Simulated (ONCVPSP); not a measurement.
## Building the ONCV potential for Tl (PBE, fully relativistic).

thallium (Tl), optimised norm-conserving Vanderbilt (ONCV), made with ONCVPSP 4.0.1 (PBE, fully relativistic). Core [Xe] 4f14, reference 5d10 6s2 6p1. Waves: 6s: rc 1.90 bohr, ncon 3, nbas 7, qcut 3.6 1/bohr, 2 projectors, debl 3.8 Ha; 6p: rc 2.45 bohr, ncon 4, nbas 7, qcut 3.1 1/bohr, 2 projectors, debl 2 Ha; 5d: rc 1.75 bohr, ncon 5, nbas 10, qcut 8.8 1/bohr, 1 projector. Local part: polynomial inside 1.25 bohr (lpopt 5, dvloc0 0 Ha). Core correction: none.

Open shells are filled in proportion to 2j + 1.

All-electron outer shells of the reference configuration (PBE, scalar-relativistic, ld1.x):

```json
{"shell": "4f", "level (eV)": "-114.03", "outermost node (bohr)": "–", "outermost maximum (bohr)": "0.36"}
{"shell": "5p", "level (eV)": "-76.10", "outermost node (bohr)": "0.50", "outermost maximum (bohr)": "0.91"}
{"shell": "5d", "level (eV)": "-15.49", "outermost node (bohr)": "0.53", "outermost maximum (bohr)": "1.11"}
{"shell": "6s", "level (eV)": "-9.55", "outermost node (bohr)": "1.04", "outermost maximum (bohr)": "2.08"}
{"shell": "6p", "level (eV)": "-2.37", "outermost node (bohr)": "1.23", "outermost maximum (bohr)": "2.91"}
```

(1) Is a potential produced?

## Answers

(1) No. ONCVPSP 4.0.1 stopped with "ERROR pspot: first pseudo wave function has node, program will stop": the optimised pseudo-wave of the first projector has a node, so the radial equation cannot be inverted for a potential. It happened in the s channel.

The ONCVPSP run behind this lasted 0.3 s of wall time on one thread (processor not recorded).
